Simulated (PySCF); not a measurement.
Work out the structure from these simulated measurements.

Formula: C8H7N.

* Polarisability: 105.5 au [CAM-B3LYP/def2-SVPD]
* 13C NMR: chemical shifts (computed TMS as zero) by class: 141.1 (1 C), 136.7 (1 C), 133.7 (1 C), 125.6 (1 C), 122.5 (1 C), 99.4 (1 C), 82.7 (1 C), 18.6 (1 C) ppm [GIAO PBE0/pcSseg-1]
* UV, first state: lowest singlet excitation: 4.58 eV (271 nm, f = 0.500) [TDDFT CAM-B3LYP/def2-SVPD]
* Triplet: lowest triplet excitation (Tamm–Dancoff): 2.44 eV [TDA CAM-B3LYP/def2-SVPD]
* NMR, other nuclei: isotropic shieldings of nuclei other than C and H, by class: -63 (1 N) ppm [GIAO PBE0/pcSseg-1]
* Dipole: 4.39 D [CAM-B3LYP/def2-SVPD]
* Rotational structure: rotational constants A, B, C: 2.344, 1.405, 0.883 GHz [GFN2-xTB]
* 1H NMR: chemical shifts (computed TMS as zero) by class: 6.77 (1 H), 6.49 (1 H), 6.02 (1 H), 3.31 (1 H), 2.18 (3 H) ppm [GIAO PBE0/pcSseg-1]

Gas-phase values; electronic properties from PySCF, density fitting. Levels stand in brackets. One conformer (not necessarily the lowest) at the GFN2-xTB geometry, without solvent, vibrations or thermal averaging. Each NMR value is the plain mean over a class of atoms that symmetry, rotation or inversion makes alike.

**Question.** Propose a structure and show how it fits.

**Answer.** Numbering: `[CH:1]#[C:2]/[C:3]([CH:4]=[CH2:5])=[C:6](/[CH3:7])[C:8]#[N:9]`. Its formula, C8H7N, gives 6 degrees of unsaturation: 0 rings and 6 π bonds in the structure found. 8 carbons fall into 8 classes; from least to most shielded: fully substituted alkene carbon [C3] (141.1 ppm), alkene CH carbon [C4] (136.7 ppm), terminal =CH2 carbon [C5] (133.7 ppm), nitrile carbon [C8] (125.6 ppm), fully substituted alkene carbon [C6] (122.5 ppm), terminal alkyne carbon [C1] (99.4 ppm), alkyne carbon [C2] (82.7 ppm), allylic carbon [C7] (18.6 ppm). Hydrogen classes from least to most shielded: 1 H on an alkene CH carbon, C4 (6.77 ppm), 1 H on a terminal =CH2 carbon, C5 (6.49 ppm), 1 H on a terminal =CH2 carbon, C5 (6.02 ppm), 1 H on a terminal alkyne carbon, C1 (3.31 ppm), 3 H on an allylic carbon, C7 (2.18 ppm). The other shieldings belong to: -63 ppm, nitrile nitrogen [N9]. S1 is mainly HOMO→LUMO (weight 0.95); the largest Löwdin shares of the orbital it empties are 0.20 on a fully substituted alkene carbon, 0.15 on a fully substituted alkene carbon, 0.12 on the terminal =CH2 carbon and 0.10 on the nitrile nitrogen, of the orbital it fills 0.20 on a fully substituted alkene carbon, 0.16 on a fully substituted alkene carbon, 0.15 on the terminal =CH2 carbon and 0.10 on the nitrile nitrogen. By its constants the optimised geometry is an asymmetric top. Structure: `C#C/C(C=C)=C(/C)C#N`. Computed isomers that give other values at the same levels: `Cc1ccc(C#N)cc1` (13C chemical shifts (computed TMS as zero) by class: 148.8 (1 C), 140.0 (2 C), 134.8 (2 C), 124.7 (1 C), 114.5 (1 C), 24.5 (1 C) ppm); `C#C/C(C)=C(\C#N)C=C` (13C chemical shifts (computed TMS as zero) by class: 139.6 (1 C), 135.8 (1 C), 130.2 (1 C), 127.5 (1 C), 120.8 (1 C), 103.5 (1 C), 89.6 (1 C), 21.7 (1 C) ppm); `C=C=C=Cn1cccc1` (13C chemical shifts (computed TMS as zero) by class: 179.0 (1 C), 155.2 (1 C), 123.4 (2 C), 118.5 (2 C), 114.0 (1 C), 89.3 (1 C) ppm). The assignments are read from this structure; whether some other isomer fits the data as well wasn't checked.

Shape of the structure used: `[CH:1]#[C:2]/[C:3]([CH:4]=[CH2:5])=[C:6](/[CH3:7])[C:8]#[N:9]`: C2–C3–C4–C5 1°.

Wall-clock times with 16 atoms in the input: PBE0/pcSseg-1 NMR shielding (4 runs), 22 to 46 s each; TDDFT CAM-B3LYP/def2-SVPD, 66 s. They ran on one thread (processor not recorded). The times give a sense of scale, and aren't a controlled comparison.
